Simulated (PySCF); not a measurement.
Isomers of C7H12, mass 96.094 u with the commonest isotopes. Method used: PBE0/def2-SVPD in PySCF (dipole) on a GFN2-xTB geometry, gas phase. One conformer each, none proved a minimum here; rigid rotors.

Question: Order these by dipole moment, largest first.
A. `[CH:1]#[C:2][CH2:3][C@@H:4]([CH3:5])[CH2:6][CH3:7]` with C2–C3–C4–C5 -66°, C3–C4–C6–C7 62°
B. `[CH2:1]=[C:2]1[CH2:3][C@@:4]1([CH3:5])[CH2:6][CH3:7]` with C3–C4–C6–C7 -76°
C. `[CH2:1]=[CH:2][C@H:3]([CH3:4])[CH:5]1[CH2:6][CH2:7]1` with C1–C2–C3–C4 -119°, C2–C3–C5–C6 -153°
D. `[CH2:1]=[C:2]([CH3:3])[C:4](=[CH2:5])[CH2:6][CH3:7]` with C1–C2–C4–C5 175°, C2–C4–C6–C7 -76°

Answer: A (0.72 D), B (0.53 D), C (0.36 D), D (0.06 D).

Question: Order these by rotational constant B, smallest first.
A. `[CH2:1]=[CH:2][C@H:3]([CH3:4])[CH:5]1[CH2:6][CH2:7]1` with C1–C2–C3–C4 -119°, C2–C3–C5–C6 -153°
B. `[CH:1]#[C:2][CH2:3][C@@H:4]([CH3:5])[CH2:6][CH3:7]` with C2–C3–C4–C5 -66°, C3–C4–C6–C7 62°
C. `[CH3:1][CH2:2][C:3]1=[C:4]([CH3:5])[CH2:6][CH2:7]1` with C1–C2–C3–C4 -116°
D. `[CH2:1]=[CH:2][CH2:3][CH:4]=[C:5]([CH3:6])[CH3:7]` with C1–C2–C3–C4 -117°, C2–C3–C4–C5 -108°
E. `[CH2:1]=[CH:2][CH2:3]/[C:4]([CH3:5])=[CH:6]/[CH3:7]` with C1–C2–C3–C4 116°, C2–C3–C4–C5 -73°
F. `[CH2:1]=[C:2]([CH3:3])[C:4](=[CH2:5])[CH2:6][CH3:7]` with C1–C2–C4–C5 175°, C2–C4–C6–C7 -76°
G. `[CH2:1]=[C:2]1[CH2:3][C@@:4]1([CH3:5])[CH2:6][CH3:7]` with C3–C4–C6–C7 -76°

Answer: D (1209 MHz), E (1345 MHz), G (1824 MHz), A (1939 MHz), C (1982 MHz), B (2059 MHz), F (2110 MHz).

Question: Order these by radius of gyration √(Σ m r²/M), smallest first.
A. `[CH2:1]=[CH:2][CH2:3][CH:4]=[C:5]([CH3:6])[CH3:7]` with C1–C2–C3–C4 -117°, C2–C3–C4–C5 -108° (5-methyl-1,4-hexadiene)
B. `[CH2:1]=[CH:2][C@H:3]([CH3:4])[CH:5]1[CH2:6][CH2:7]1` with C1–C2–C3–C4 -119°, C2–C3–C5–C6 -153°
C. `[CH3:1][C@@H:2]1[C@H:3]2[CH2:4][CH2:5][CH2:6][C@@H:7]12` with C1–C2–C3–C4 155°, C2–C3–C4–C5 48°, C3–C4–C5–C6 27°, C4–C5–C6–C7 -27°
D. `[CH2:1]=[CH:2][CH2:3]/[C:4]([CH3:5])=[CH:6]/[CH3:7]` with C1–C2–C3–C4 116°, C2–C3–C4–C5 -73°
E. `[CH2:1]=[C:2]1[CH2:3][C@@:4]1([CH3:5])[CH2:6][CH3:7]` with C3–C4–C6–C7 -76°

Answer: C (1.783 Å), E (1.905 Å), B (1.964 Å), D (2.137 Å), A (2.235 Å).

```tsv
SMILES	point group	Ia (u·Å²)	Ib (u·Å²)	Ic (u·Å²)	κ	μa (D)	μb (D)	μc (D)
C=C[C@H](C)C1CC1	C1	129.41	260.64	351.26	-0.59	0.29	0.21	0.08
C=CC/C(C)=C/C	C1	86.39	375.86	415.52	-0.94	0.32	0.10	0.05
CCC1=C(C)CC1	C1	129.00	254.98	345.98	-0.58	0.07	0.30	0.03
C=C1C[C@@]1(C)CC	C1	117.91	277.06	302.73	-0.88	0.51	0.12	0.06
C=C(C)C(=C)CC	C1	136.89	239.50	331.65	-0.46	0.01	0.01	0.06
C[C@@H]1[C@H]2CCC[C@@H]12	Cs	95.83	237.45	277.82	-0.82	0.07	0.00	0.03
C#CC[C@@H](C)CC	C1	163.73	245.46	324.39	-0.34	0.60	0.29	0.27
C=CCC=C(C)C	C1	84.08	418.01	457.88	-0.96	0.62	0.26	0.00
```

Timing: 8 timed runs behind this (TDDFT PBE0/def2-SVPD; inputs of 19 atoms) took 32 to 93 s of wall time each (median 45 s), on one thread of Arm Neoverse V1 or Arm Neoverse V2 (where recorded). Some hosts were shared with other jobs.
